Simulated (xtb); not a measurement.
Input for xtb:
```
$ xtb mol.xyz --gfn 1 --chrg 0 --uhf 2 --json

# file mol.xyz
2

Si    -0.00000000    -0.00000000    -1.06660351
S      0.00000000     0.00000000     0.93327807
```

### Question
What does this run give for the dipole moment, total energy, partial charges in atom order?

### Answer

```yaml
dipole_moment: 3.60 D
total_energy: -5.400952 Ha
partial_charges_in_atom_order: Si1 0.18, S2 -0.18
```
